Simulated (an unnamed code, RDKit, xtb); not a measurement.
Species: 4-selanylbutan-1-ol, C$_{4}$H$_{10}$OSe, net charge 0, singlet state. SMILES: OCCCC[SeH]

Atoms: O1, C2, C3, C4, C5, Se6, H7, H8, H9, H10, H11, H12, H13, H14, H15, H16. Bonds: O1-C2, O1-H7, C2-C3, C2-H8, C2-H9, C3-C4, C3-H10, C3-H11, C4-C5, C4-H12, C4-H13, C5-Se6, C5-H14, C5-H15, Se6-H16.

Optimised bond lengths (Å) and angles (degrees) at several levels: GFN-FF with xtb; UFF with RDKit; GFN1-xTB with xtb; GFN2-xTB with xtb; B3LYP-D3(BJ)/def2-TZVP with the unnamed code.

```
coordinate  GFN-FF    UFF  GFN1-xTB  GFN2-xTB  B3LYP-D3(BJ)/def2-TZVP
----------  ------  -----  --------  --------  ----------------------
O1-C2        1.410  1.402     1.412     1.406                   1.425
O1-H7        0.984  0.993     0.965     0.964                   0.963
C2-C3        1.522  1.532     1.533     1.531                   1.524
C2-H8        1.097  1.111     1.096     1.092                   1.092
C2-H9        1.098  1.114     1.103     1.100                   1.097
C3-C4        1.526  1.534     1.534     1.528                   1.529
C3-H10       1.097  1.112     1.094     1.091                   1.096
C4-C5        1.520  1.528     1.522     1.517                   1.519
C2-O1-H7     110.2  106.6     110.0     108.8                   108.5
O1-C2-C3     112.7  111.0     111.8     112.9                   113.1
O1-C2-H8     106.6  108.9     106.5     105.4                   105.3
O1-C2-H9     108.7  110.1     110.6     110.5                   110.6
C3-C2-H8     110.4  109.7     110.1     110.1                   110.1
```
